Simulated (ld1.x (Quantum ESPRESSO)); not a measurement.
## revPBE TM semilocal dataset for Cl, non-relativistic all-electron reference.

chlorine (Cl), norm-conserving Troullier–Martins (semilocal form), made with ld1.x (Quantum ESPRESSO) 7.5 (revPBE, non-relativistic). Core [He], reference 2s2 2p6 3s2 3p5. Waves: 2p (bound): rc 0.75 bohr; 2s (bound): rc 0.45 bohr. Local part: the s channel. Core correction: Bessel-smoothed model core, default radius (core density twice the valence density).

Occupied shells without a wave of their own: 3p, 3s. They enter only through the test configuration that unscreens the potential, and ld1.x also counts them in the model core charge.

(1) Tests: 2s2 2p6 3s2 3p4; 2s2 2p6 3s2 3p3; 2s2 2p6 3s2 3p2; 2s2 2p6 3s2 3p4.5; 2s2 2p6 3s1 3p5; 2s2 2p6 3s2 3p5.3; 2s2 2p6 3s2 3p1. Which has the largest error in its energy relative to the reference configuration, and how large is it?

Answers

(1) 2s2 2p6 3s2 3p1, with +8003 meV (all-electron minus pseudo) on +129.80 eV.

A Bessel basis up to 400 Ry misses an occupied level by 0.02 Ry, so cutoffs and ghosts were not judged. The potential misses its own reference levels by up to 1.2 eV, so it is not fit for use. ld1.x takes every shell without a wave as core, so the model core holds the 3p, 3s electrons as well and exchange and correlation see them twice. This cancels in the reference configuration, but the file is broken for other ones, and its errors say nothing about a proper core correction.

Time and hardware: the run behind this took 0.76 s of wall time on one thread (processor not recorded).
